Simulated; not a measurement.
`C[SiH2][SiH](N)Cl` + `[CH3][Nb](=[NH])([NH2])[F]` → `N[SiH]([SiH3])Cl` + `C[N]=[Nb]([CH3])([NH2])[F]`  (redistribution)

Computed with an electronic-structure code on PBE0-D4/def2-TZVP structures; ΔE is electronic, products minus reactants. CCSD(T)/CBS is the MP2 limit (def2-TZVPP, def2-QZVPP) plus CCSD(T) − MP2 in def2-TZVPP, frozen cores. Functionals use def2-TZVPP. def2 core potentials past Kr. For Nb outer-core shells are correlated without core-valence functions, which leaves a few kJ/mol of doubt a bond. One conformer a species, not always the lowest.

CCSD(T)/CBS gives +12.6 kcal/mol.

Task: Another level gave +11.2 kcal/mol. Which?
A. ωB97M-V/def2-TZVPP
B. LDA (SPW92)/def2-TZVPP
C. r2SCANh/def2-TZVPP
D. SCS-MP2/def2-TZVPP

Result: B. LDA (SPW92) 11.2, r2SCANh 12.7, SCS-MP2/def2-TZVPP 10.1, ωB97M-V 13.7 kcal/mol.

Largest T1 diagnostic among the species: 0.020, so the coupled-cluster value is less sure than usual.

From BLYP to BHLYP (50 % exact exchange), in def2-TZVPP and without D4, ΔE moves by +1.3 kcal/mol. Leaving LDA and LC-ωPBE aside and taking each functional with its dispersion term where it has one, the values, not all of them listed here, spread over 2.8 kcal/mol, from B2PLYP to ωB97M-V.

CCSD(T)/CBS has its own doubt, a few kJ/mol and more with outer-core shells, so smaller differences from it don't rank the levels.

Wall times of runs on species here: CCSD(T)/def2-TZVPP single point (4 runs), 23 s to 6.6 min each. They ran on 2 to 4 threads of AMD EPYC 7B13 or Arm Neoverse V1 (where recorded), plus one NVIDIA H100 GPU for one of the runs. Some shared hosts and GPUs; development build.
